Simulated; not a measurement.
Reactions of `F[SiH2]O[SiH2][SiH3]`.

Calculated with an electronic-structure code (gas phase, PBE0-D4/def2-TZVP geometries, no zero-point term in ΔE). CCSD(T)/CBS adds triple-zeta CCSD(T) − MP2 to the extrapolated MP2 energy (def2 sets, frozen cores). This one scheme is used for every species. DFT in def2-TZVPP. def2 core potentials past Kr. For In, Se outer-core shells are correlated without core-valence functions, which leaves a few kJ/mol of doubt a bond. Scalar relativity is left out up to krypton. Each species was taken in one conformer, which may not be the lowest.

| reaction | PBE-D4 (kcal/mol) | PBE0-D4 (kcal/mol) |
| --- | --- | --- |
| `F[SiH2]O[SiH2][SiH3]` + `[OH][In]([F])[F]` → `[F][In]([F])[O][SiH3]` + `F[SiH2]O[SiH3]` | -16.3 | -19.2 |
| `F[SiH2]O[SiH2][SiH3]` + `CN[SiH3]` → `CN([SiH3])[SiH2]F` + `O[SiH2][SiH3]` | 10.3 | 11.3 |
| `F[SiH2]O[SiH2][SiH3]` + `B[SeH]` → `B[Se][SiH2][SiH3]` + `O[SiH2]F` | 5.8 | 6.6 |
| `F[SiH2]O[SiH2][SiH3]` + `C#C[SiH2]S` → `C#C[SiH2]S[SiH3]` + `F[SiH2]O[SiH3]` | -13.7 | -14.9 |
| `F[SiH2]O[SiH2][SiH3]` + CH₃OH → `CO[SiH2][SiH3]` + `O[SiH2]F` | 2.7 | 3.3 |
| `F[SiH2]O[SiH2][SiH3]` + `BN` → `BN[SiH2][SiH3]` + `O[SiH2]F` | 14.0 | 14.6 |
| `F[SiH2]O[SiH2][SiH3]` + `N[SiH2]S` → `N[SiH2]S[SiH2]F` + `O[SiH2][SiH3]` | 8.8 | 10.4 |

**Question.** Give the CCSD(T)/CBS values in the same order. (An estimate is asked.)

**Answer.** Computed: -24.6, 12.0, 8.4, -17.1, 3.4, 15.0, 13.2 kcal/mol.

Largest T1 diagnostic: 0.018, for `[OH][In]([F])[F]`.

Wall times of runs on species here (5 to 13 atoms): PBE-D4/def2-TZVPP single point (18 runs), 0.7 to 4.6 s each; PBE0-D4/def2-TZVP vibrational analysis (14 runs), 9 s to 2.9 min each. They ran on 2 to 4 threads of various AMD EPYC, Arm Neoverse and Intel Xeon processors (where recorded). Some hosts were shared with other jobs. The program was a development build.
